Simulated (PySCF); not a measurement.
## Fm⁷²⁺: ionisation energy

Fm⁷²⁺ [Ar] 3d10 (1S) → Fm⁷³⁺ [Ar] 3d9 (2D), as a difference of total energies. All numbers are calculated (PySCF 2.14, scalar relativity by spin-free X2C-1e, in an even-tempered Gaussian basis (17 s from 24 bohr⁻², ratio 2.5; 13 p from 31 bohr⁻², ratio 2.5; 7 d from 31 bohr⁻², ratio 2.5; 4 f from 120 bohr⁻², ratio 2.7; 3 g from 190 bohr⁻², ratio 2.7)). Correlated levels: outer shells: [Ne] frozen; virtual orbitals above 40 to 60 times the deepest correlated orbital energy dropped. The calculations carry no spin-orbit coupling.

| method | ionisation energy (eV) |
| --- | --- |
| UHF | 9315.8 |
| MP2 (outer shells) | 9317.4 |
| SCS-MP2 (outer shells) | 9317.1 |
| CCSD (outer shells) | 9317.4 |
| CCSD(T) (outer shells) | 9317.4 |

Breit and QED terms and the two-electron picture change are absent.

The reference lies between the lowest fine-structure levels, while these numbers refer to the centres of the terms.

For comparison: 9200 ± 70 eV (theoretical estimate listed by NIST; NIST Atomic Spectra Database, ionization energies).
